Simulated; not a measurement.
Species: the barium ion Ba3+. Configuration: [Kr] 4d10 5s2 5p4.5 6p0.5 (fractional occupations, a model configuration). Method: scalar-relativistic Kohn-Sham, LDA (Slater exchange, VWN5 correlation), spin-polarised, spherical densities, finite nucleus; open shells are filled with parallel spins first (spin-orbit coupling, left out, can overturn this in heavy ions); Fermi nuclear charge, rms radius 4.8378 fm; computed with a radial shooting solver on a logarithmic mesh with Libxc functionals.

Normalised radial functions P(r) = r R(r), r in bohr:

```
   r/bohr * 4d down, o 5p down, + 6p up (the largest magnitude, 1.24, reaches the edge; | marks zero, & curves that meet)
 0.001217                             &
 0.001649                             &
 0.002235                             &
 0.003029                             &
 0.004105                             &
 0.005519                             &
  0.00748                             &
  0.01014                             &o
  0.01374                             *&
  0.01862                             *+o
  0.02524                             |& o
   0.0342                             |*+ o
  0.04635                             | +*o
  0.06282                             | + o*
  0.08514                             |+ o    *
   0.1145                             &           *
   0.1551                         o + |              *
   0.2102                      o   +  |             *
   0.2849                         o + |     *
   0.3862                    *        | + o
   0.5233       *                     |    +    o
   0.7093  *                          |  +   o
   0.9613       *                o +  |
    1.303             o   *    +      |
    1.766          o             +*   |
    2.393                o           *|   +
    3.217                        o    *           +
     4.36                            o*           +
    5.909                             &      +
    8.008                             & +
    10.85                             &
```

4d down: eigenvalue -118.34 eV, 1 radial node at r = 0.324 bohr, <r> = 0.798 bohr, 90 % of the charge inside 1.20 bohr. 5p down: eigenvalue -44.033 eV, 3 radial nodes at r = 0.112, 0.333, 0.854 bohr, <r> = 1.81 bohr, 90 % of the charge inside 2.61 bohr. 6p up: eigenvalue -17.187 eV, 4 radial nodes at r = 0.111, 0.331, 0.829, 2.12 bohr, <r> = 4.01 bohr, 90 % of the charge inside 5.63 bohr.

Cost: the run behind this needed 0.28 s on one thread (processor not recorded).
